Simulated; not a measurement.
Two members of one family (Series SiH2MeX), computed with an electronic-structure code in the gas phase. The two geometries come from different levels. Binding counts from free atoms in the multiplicity of their measured ground term, without zero-point energy. A dash marks a value that wasn't run or was left out as unsound. The structures are stationary points that may keep the symmetry of their start.

First: SiH2Me(NHtBu) (singlet, charge 0, r2SCAN-D4/def2-SVP geometry).

Cartesian coordinates in Å:
```
Si 1.415 -0.231 -1.209
H 1.929 -1.610 -0.936
H 0.668 -0.321 -2.513
C 2.849 0.961 -1.412
H 3.526 0.625 -2.214
H 3.434 1.035 -0.482
H 2.496 1.971 -1.677
N 0.465 0.351 0.128
C -0.845 -0.131 0.586
C -0.912 -1.648 0.387
C -0.988 0.198 2.076
C -1.977 0.543 -0.207
H 0.592 1.340 0.337
H -1.876 -2.041 0.746
H -0.824 -1.918 -0.679
H -0.102 -2.150 0.938
H -0.181 -0.281 2.652
H -1.958 -0.143 2.471
H -0.922 1.288 2.241
H -1.887 0.316 -1.282
H -1.931 1.638 -0.087
H -2.970 0.207 0.135
```

| level | HOMO (eV) | LUMO (eV) | gap (eV) | vertical IE (eV) | vertical triplet (eV) | binding per atom (eV) |
| --- | --- | --- | --- | --- | --- | --- |
| PBE-D4/def2-SVP | -5.04 | 0.41 | 5.45 | – | – | 4.01 |
| PBE-D4/def2-TZVP | -5.23 | -0.06 | 5.17 | 8.25 | 5.33 | 3.98 |
| B3LYP-D4/6-31G | -5.84 | 1.34 | 7.18 | – | – | 3.83 |
| PBE0-D4/def2-SVP | -6.44 | 1.27 | 7.71 | – | – | 3.97 |
| PBE0-D4/def2-TZVP | -6.57 | 0.75 | 7.32 | 8.41 | 5.67 | 3.94 |

Second: SiH2Me(NEt2) (singlet, charge 0, PBE-D4/def2-SVP geometry).

```xyz
22

Si    1.314    0.989    0.666
H     2.352    1.363   -0.363
H     0.840    2.221    1.398
C     2.103   -0.177    1.933
H     2.938    0.327    2.464
H     2.506   -1.087    1.443
H     1.360   -0.497    2.693
N    -0.053    0.334   -0.211
C     0.114   -0.432   -1.441
C     0.221   -1.950   -1.243
C    -1.391    0.346    0.376
C    -2.364    1.296   -0.331
H     1.025   -0.065   -1.962
H    -0.730   -0.210   -2.134
H     1.108   -2.211   -0.631
H    -0.673   -2.359   -0.729
H     0.312   -2.474   -2.218
H    -1.820   -0.684    0.393
H    -1.311    0.641    1.444
H    -1.993    2.340   -0.284
H    -2.490    1.031   -1.400
H    -3.369    1.261    0.140
```

Question: Estimate the same table for the second.

Answer: 
| level | HOMO (eV) | LUMO (eV) | gap (eV) | vertical IE (eV) | vertical triplet (eV) | binding per atom (eV) |
| --- | --- | --- | --- | --- | --- | --- |
| PBE-D4/def2-SVP | -4.72 | 0.44 | 5.16 | – | – | 3.99 |
| PBE-D4/def2-TZVP | -4.86 | 0.01 | 4.88 | 7.72 | 5.13 | 3.97 |
| B3LYP-D4/6-31G | -5.48 | 1.55 | 7.03 | – | – | 3.81 |
| PBE0-D4/def2-SVP | -6.05 | 1.30 | 7.34 | – | – | 3.95 |
| PBE0-D4/def2-TZVP | -6.13 | 0.83 | 6.96 | 7.84 | 5.51 | 3.92 |

Run times: 20 timed runs behind this (inputs of 22 atoms) needed 1.5 to 83 s of wall time each (median 8.5 s), on 2 to 4 threads of AMD EPYC 7R13 or Intel Xeon at 2.5 GHz, plus one NVIDIA H100 GPU for 10 of the runs. For example: PBE-D4/def2-SVP single point (2 runs), 1.5 to 9.1 s each on 2 to 4 threads, plus one NVIDIA H100 GPU for one of the runs; PBE0-D4/def2-SVP single point (2 runs), 1.7 to 12 s each on 2 to 4 threads, plus one NVIDIA H100 GPU for one of the runs; PBE-D4/def2-TZVP single point (6 runs), 1.9 to 35 s each on 2 to 4 threads, plus one NVIDIA H100 GPU for 3 of the runs; PBE-D4/def2-SVP relaxation, 83 s on 4 threads. The times give a sense of scale, and aren't a controlled comparison. The hosts and some GPUs were shared, and the program was a development build.
